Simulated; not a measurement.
An input meant for Gd(SMe)3 (C₃H₉GdS₃) (charge 0, octet; atoms displaced at random, 0.15 Å in each coordinate).

```yaml
crystal:
  periodic: [false, false, false]
  atoms:
    - {symbol: Gd, position_ang: [0.236701, 0.927505, 0.733578]}
    - {symbol: S, position_ang: [2.651706, 0.188812, 0.567592]}
    - {symbol: C, position_ang: [2.010362, -0.632579, -0.803134]}
    - {symbol: H, position_ang: [0.988843, -0.697773, -0.928140]}
    - {symbol: H, position_ang: [2.233823, -1.928508, -0.598823]}
    - {symbol: H, position_ang: [2.867916, -0.632971, -1.611263]}
    - {symbol: S, position_ang: [-0.303599, 2.693242, -0.971437]}
    - {symbol: C, position_ang: [-1.652804, 2.617546, -0.978596]}
    - {symbol: H, position_ang: [-2.092008, 1.547254, -0.038464]}
    - {symbol: H, position_ang: [-2.335700, 2.170629, -1.660717]}
    - {symbol: H, position_ang: [-2.661213, 3.284360, -0.402824]}
    - {symbol: S, position_ang: [-1.543339, -0.685108, 0.496128]}
    - {symbol: C, position_ang: [-0.468448, -2.091443, 1.369192]}
    - {symbol: H, position_ang: [0.783738, -2.005569, 1.419571]}
    - {symbol: H, position_ang: [0.093148, -3.064214, 0.413726]}
    - {symbol: H, position_ang: [-0.686212, -2.590703, 2.321420]}
basis:
  gaussian: {orbitals: def2-mTZVP}
magnetization: {spin_polarized: true, initial_magnetization: 7}
hamiltonian: {xc: {name: B2PLYP}, dispersion: d4}
scf: {lower_state_search: off}
```

```sh
$ dft run in.yaml --threads 4 --pin off --events-out ev --progress --plain --max-ram 6963MiB
```

Shortened log:

```
Error: invalid value for `hamiltonian.dispersion`: no damping is tabulated for this functional; type it, or the functional that lends it
```

In this input the program holds no damping parameters for this pairing of functional and dispersion term, so they'd have to be typed. The program refused the input.

Cost: the run behind this (16 atoms in its input) lasted 0.05 s of wall time on 4 threads of Arm Neoverse V2. The host was shared, and the program was a development build.
